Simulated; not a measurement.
The americium ion Am3+, configuration [Xe] 4f14 5d10 5f6 6s1.5 6p6 6f0.5 (fractional occupations, a model configuration).

All-electron calculation, scalar-relativistic Kohn-Sham, LDA (Slater exchange, Perdew-Zunger correlation), spin-polarised, spherical densities, finite nucleus; open shells are filled with parallel spins first (spin-orbit coupling, left out, can overturn this in heavy ions); Fermi nuclear charge, rms radius 5.9048 fm. Program: a radial shooting solver on a logarithmic mesh with Libxc functionals.

Energy parts (Ry):
total: -60697.3323
kinetic: 72247.1961
electron-nucleus: -154267.2089
Hartree: 22291.8535
exchange-correlation: -969.1730

Orbitals (lengths in bohr, moments of r in powers of bohr; r(90%) holds 90 % of the orbital's charge):
| orbital | occ. | eigenvalue (Ry) | r(90%) | <1/r> | <r^2> |
|---|---|---|---|---|---|
| 1s up | 1 | -9212.397 | 0.0242 | 129.8 | 0.0002392 |
| 1s down | 1 | -9212.393 | 0.0242 | 129.8 | 0.0002392 |
| 2s up | 1 | -1746.104 | 0.0855 | 30.64 | 0.003558 |
| 2s down | 1 | -1746.099 | 0.0855 | 30.64 | 0.003558 |
| 2p up | 3 | -1436.009 | 0.0840 | 25.16 | 0.003232 |
| 2p down | 3 | -1436.004 | 0.0840 | 25.16 | 0.003232 |
| 3s up | 1 | -447.1876 | 0.207 | 11.27 | 0.02279 |
| 3s down | 1 | -447.1364 | 0.207 | 11.27 | 0.02279 |
| 3p up | 3 | -361.7364 | 0.218 | 9.734 | 0.02473 |
| 3p down | 3 | -361.6834 | 0.218 | 9.735 | 0.02472 |
| 3d up | 5 | -290.8522 | 0.206 | 8.999 | 0.02064 |
| 3d down | 5 | -290.8091 | 0.206 | 8.999 | 0.02064 |
| 4s up | 1 | -117.7324 | 0.435 | 4.931 | 0.1045 |
| 4s down | 1 | -117.6931 | 0.435 | 4.930 | 0.1045 |
| 4p up | 3 | -89.83286 | 0.475 | 4.303 | 0.1229 |
| 4p down | 3 | -89.79606 | 0.475 | 4.303 | 0.1229 |
| 4d up | 5 | -62.92252 | 0.503 | 3.887 | 0.1335 |
| 4d down | 5 | -62.88220 | 0.503 | 3.887 | 0.1334 |
| 4f up | 7 | -34.84909 | 0.515 | 3.548 | 0.1301 |
| 4f down | 7 | -34.79389 | 0.515 | 3.549 | 0.1300 |
| 5s up | 1 | -28.38488 | 0.883 | 2.251 | 0.4385 |
| 5s down | 1 | -28.21646 | 0.881 | 2.258 | 0.4366 |
| 5p up | 3 | -19.59495 | 1.00 | 1.933 | 0.5604 |
| 5p down | 3 | -19.38376 | 1.00 | 1.940 | 0.5574 |
| 5d up | 5 | -10.66459 | 1.20 | 1.613 | 0.7689 |
| 5d down | 5 | -10.41266 | 1.19 | 1.619 | 0.7648 |
| 6s up | 1 | -6.11118 | 1.92 | 0.9757 | 2.051 |
| 6s down | 0.5 | -5.85838 | 1.94 | 0.9657 | 2.089 |
| 6p up | 3 | -3.92712 | 2.36 | 0.7844 | 3.046 |
| 6p down | 3 | -3.73337 | 2.40 | 0.7689 | 3.149 |
| 5f up | 6 | -2.58248 | 1.91 | 1.085 | 1.756 |
| 5f down | 0 | -2.32459 | 1.97 | 1.071 | 1.851 |
| 6f up | 0.5 | -0.79861 | 6.79 | 0.2637 | 24.58 |
| 6f down | 0 | -0.74773 | 7.04 | 0.2584 | 26.26 |

The highest occupied level is 6f up at -10.866 eV. The configuration is held as typed, so some empty levels lie below it. The electron density at the nucleus is 8.712e+06 e/bohr^3 (large components only). Spin moment in Bohr magnetons: 7. The density falls to 0.001 e/bohr^3 at r = 3.78 bohr. Summed over all electrons, <r^2> = 60.93 bohr^2, which gives a Langevin (diamagnetic) susceptibility term of -48.3 x 10^-6 cm^3/mol.

The calculation behind this took 0.36 s (wall time) on one thread (processor not recorded).
